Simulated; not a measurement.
The numbers below are computed, except where a source is named.
The germanium ion Ge7+, 25 electrons, occupied as [Ne] 3s2 3p(1/2: 1, 3/2: 4) 3d(3/2: 4, 5/2: 4) (not the ground configuration).

Level of theory: Dirac Kohn-Sham, BLYP, spin-unpolarised, spherical densities, finite nucleus; Fermi nuclear charge, rms radius 4.0742 fm (a radial shooting solver on a logarithmic mesh with Libxc functionals).

Energy parts (Ry):
part                       energy
total                 -4158.05698
kinetic                4246.88686
electron-nucleus      -9772.10706
Hartree                1517.79832
exchange-correlation   -150.63510

Orbitals (lengths in bohr, moments of r in powers of bohr; <r^-3> diverges for s and p1/2; r(90%) holds 90 % of the orbital's charge):
| orbital | occ. | eigenvalue (Ry) | r(90%) | <r^-3> | <r^4> | <1/r> |
|---|---|---|---|---|---|---|
| 1s1/2 | 2 | -816.7775 | 0.0840 | - | 0.00002274 | 32.39 |
| 2s1/2 | 2 | -111.7198 | 0.325 | - | 0.004670 | 7.154 |
| 2p1/2 | 2 | -100.6397 | 0.296 | - | 0.003273 | 7.118 |
| 2p3/2 | 4 | -98.28996 | 0.301 | 961.3 | 0.003494 | 6.924 |
| 3s1/2 | 2 | -22.44143 | 0.899 | - | 0.2778 | 2.364 |
| 3p1/2 | 1 | -18.73615 | 0.930 | - | 0.3161 | 2.257 |
| 3p3/2 | 4 | -18.39172 | 0.943 | 142.2 | 0.3341 | 2.212 |
| 3d3/2 | 4 | -12.05454 | 1.02 | 17.85 | 0.4614 | 1.986 |
| 3d5/2 | 4 | -12.00042 | 1.02 | 17.40 | 0.4693 | 1.975 |

The highest occupied level is 3d5/2 at -163.27 eV. The electron density at the nucleus is 3.173e+04 e/bohr^3.

The calculation behind this took 0.08 s on one thread (processor not recorded).
